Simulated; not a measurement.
Co(C5H4Br)(CO)2 (C₇H₄BrCoO₂), 15 atoms. Hardware: 2 threads of AMD EPYC 7R13 on a shared host and a share (18 GiB) of an NVIDIA H100 80GB HBM3.

Correlated methods freeze 23 core orbitals; core or outer-core shells of Co, Br are correlated, in sets that lack core-valence functions.

**Question.** How many basis functions does each of these runs have, and roughly what does it cost? LDA (SPW92)/def2-TZVP, charge 0 singlet, energy, from earlier orbitals; LDA (SPW92)/def2-TZVP, charge 1 doublet at the geometry of the charge 0 singlet, energy, from earlier orbitals; B3LYP-D4/def2-TZVP, charge 0 singlet, energy and forces, from earlier orbitals; CCSD(T)/def2-SVP, charge 0 singlet, energy, from earlier orbitals; HSE06-D4/def2-TZVP, charge 0 triplet, energy, from earlier orbitals; r2SCAN-D4/def2-SVP, charge 0 triplet, relaxation, 15 steps; LDA (SPW92)/def2-TZVP, charge 0 triplet, energy, from earlier orbitals; HSE06-D4/def2-TZVP, charge 0 singlet, energy, from earlier orbitals; PBE-D4/def2-TZVP, charge 1 doublet, energy, from earlier orbitals; r2SCAN-D4/def2-TZVP, charge 1 doublet at the geometry of the charge 0 singlet, energy, from earlier orbitals; RPA@PBE/def2-TZVP, charge 0 singlet, energy, from earlier orbitals; r2SCAN-D4/def2-SVP, charge 0 singlet, relaxation, 5 steps.

**Answer.** Other jobs shared the machine, so times can vary by a factor of up to 3.

```json
{"run": "LDA (SPW92)/def2-TZVP, charge 0 singlet, energy, from earlier orbitals", "functions": "396", "fitting or Cholesky vectors": "2568", "wall time": "6 s", "peak host memory (GiB)": "0.9"}
{"run": "LDA (SPW92)/def2-TZVP, charge 1 doublet at the geometry of the charge 0 singlet, energy, from earlier orbitals", "functions": "396", "fitting or Cholesky vectors": "2568", "wall time": "6.5 s", "peak host memory (GiB)": "0.94"}
{"run": "HSE06-D4/def2-TZVP, charge 0 singlet, energy, from earlier orbitals", "functions": "396", "fitting or Cholesky vectors": "2686", "wall time": "7.5 s", "peak host memory (GiB)": "0.94"}
{"run": "LDA (SPW92)/def2-TZVP, charge 0 triplet, energy, from earlier orbitals", "functions": "396", "fitting or Cholesky vectors": "2568", "wall time": "7.5 s", "peak host memory (GiB)": "0.95"}
{"run": "B3LYP-D4/def2-TZVP, charge 0 singlet, energy and forces, from earlier orbitals", "functions": "396", "fitting or Cholesky vectors": "2671", "wall time": "8.5 s", "peak host memory (GiB)": "1.2"}
{"run": "PBE-D4/def2-TZVP, charge 1 doublet, energy, from earlier orbitals", "functions": "396", "fitting or Cholesky vectors": "2568", "wall time": "8.5 s", "peak host memory (GiB)": "0.98"}
{"run": "RPA@PBE/def2-TZVP, charge 0 singlet, energy, from earlier orbitals", "functions": "396", "fitting or Cholesky vectors": "2775", "wall time": "11 s", "peak host memory (GiB)": "2.1"}
{"run": "CCSD(T)/def2-SVP, charge 0 singlet, energy, from earlier orbitals", "functions": "209", "fitting or Cholesky vectors": "2113", "wall time": "11 s", "peak host memory (GiB)": "1.2"}
{"run": "HSE06-D4/def2-TZVP, charge 0 triplet, energy, from earlier orbitals", "functions": "396", "fitting or Cholesky vectors": "2686", "wall time": "12 s", "peak host memory (GiB)": "1.1"}
{"run": "r2SCAN-D4/def2-TZVP, charge 1 doublet at the geometry of the charge 0 singlet, energy, from earlier orbitals", "functions": "396", "fitting or Cholesky vectors": "2568", "wall time": "12 s", "peak host memory (GiB)": "1.2"}
{"run": "r2SCAN-D4/def2-SVP, charge 0 singlet, relaxation, 5 steps", "functions": "209", "fitting or Cholesky vectors": "2355", "wall time": "14 s", "peak host memory (GiB)": "0.88"}
{"run": "r2SCAN-D4/def2-SVP, charge 0 triplet, relaxation, 15 steps", "functions": "209", "fitting or Cholesky vectors": "2355", "wall time": "57 s", "peak host memory (GiB)": "0.93"}
```
